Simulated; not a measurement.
Reactions of GeH6OSn (`[OH][GeH2][SnH3]`).

Isolated molecules relaxed with PBE0-D4/def2-TZVP; ΔE leaves out vibrations. CCSD(T)/CBS is the MP2 limit (def2-TZVPP, def2-QZVPP) plus CCSD(T) − MP2 in def2-TZVPP, frozen cores. This one scheme is used for every species. DFT in def2-TZVPP. Elements past krypton have def2 core potentials. For Br, Ge, I, Sn outer-core shells are correlated without core-valence functions, which leaves a few kJ/mol of doubt a bond. Scalar relativity is left out up to krypton. One conformer a species, not always the lowest.

| reaction | CCSD(T)/CBS(def2) (kJ/mol) |
| --- | --- |
| `[OH][GeH2][SnH3]` + `[CH3][AlH][CH3]` → `[CH3][Al]([CH3])[SnH3]` + `[OH][GeH3]` | -9 |
| `[OH][GeH2][SnH3]` → `[GeH2]` + `[OH][SnH3]` | 215 |
| `[OH][GeH2][SnH3]` + HBr → `[OH][GeH2][Br]` + `[SnH4]` | -47 |
| `[OH][GeH2][SnH3]` + H₂ → `[GeH3][SnH3]` + H₂O | -10 |
| `[OH][GeH2][SnH3]` → `[OH][GeH]` + `[SnH4]` | 142 |
| `[OH][GeH2][SnH3]` + HI → `[OH][GeH2][I]` + `[SnH4]` | ? |
| `[OH][GeH2][SnH3]` + `BN[SiH3]` → `[SiH3][NH][SnH3]` + `[BH2][GeH2][OH]` | 186 |
| `[OH][GeH2][SnH3]` + `N=CS` → `N=C[S][SnH3]` + `[OH][GeH3]` | -17 |
| `[OH][GeH2][SnH3]` + `N[SiH](O)O` → `[OH][GeH2][NH][SiH](O)O` + `[SnH4]` | ? |
| `[OH][GeH2][SnH3]` + H–F → `[OH][GeH2][F]` + `[SnH4]` | ? |

(1) Fill in the missing values. (Best estimate.)

Largest T1 diagnostic: 0.016, for `[OH][GeH]`.

Results:

(1) The calculation gave: `[OH][GeH2][SnH3]` + HI → `[OH][GeH2][I]` + `[SnH4]`: -48.6 kJ/mol; `[OH][GeH2][SnH3]` + `N[SiH](O)O` → `[OH][GeH2][NH][SiH](O)O` + `[SnH4]`: +1.0 kJ/mol; `[OH][GeH2][SnH3]` + H–F → `[OH][GeH2][F]` + `[SnH4]`: -28.0 kJ/mol.

Wall-clock times of runs on species here (2 to 13 atoms): PBE0-D4/def2-TZVPP single point (24 runs), 0.05 to 12 s each on 2 to 4 threads, plus one NVIDIA H100 GPU for one of the runs; PBE0-D4/def2-TZVP vibrational analysis (20 runs), 0.15 s to 3.2 min each on 2 to 4 threads. They ran on various AMD EPYC, Arm Neoverse and Intel Xeon processors (where recorded). Some hosts and some GPUs were shared, so the times are rough. The program was a development build.
